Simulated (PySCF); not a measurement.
Constitutional and geometric isomers with formula CH7B3. Gas-phase values, no solvent. One relaxed conformer stands for each flexible species; it need not be the lowest. Strings in code marks are SMILES.

Quantity: electronic energy of isomers of CH7B3 relative to `BC(B)B`, in eV.

Level 1: PBE-D3(BJ)/def2-TZVP // B3LYP-D3(BJ)/def2-TZVP (PySCF)
Level 2: PBE/6-31G* // B3LYP-D3(BJ)/def2-TZVP (PySCF)
Level 3: frozen-core MP2/6-31G* // B3LYP-D3(BJ)/def2-TZVP (PySCF)
Level 4: HF/6-31G* // B3LYP-D3(BJ)/def2-TZVP (PySCF)

```json
[
 {"species": "`BBCB`", "level 2": "0.62", "level 3": "0.72", "level 4": "0.45"},
 {"species": "`BB(B)C`", "level 2": "0.70", "level 3": "0.96", "level 4": "0.69"},
 {"species": "`BBBC`", "level 2": "0.54", "level 3": "0.84", "level 4": "0.57"}
]
```

**Question.** What does level 1 give for each, and how far do the other levels lie from it on average?

**Answer.** 
- `BBCB`: 0.56
- `BB(B)C`: 0.63
- `BBBC`: 0.45
Mean absolute difference from level 1, which has limits of its own, over these rows (drawn at random from the members that have all these levels): level 2 0.073 eV, level 3 0.293 eV, level 4 0.099 eV.
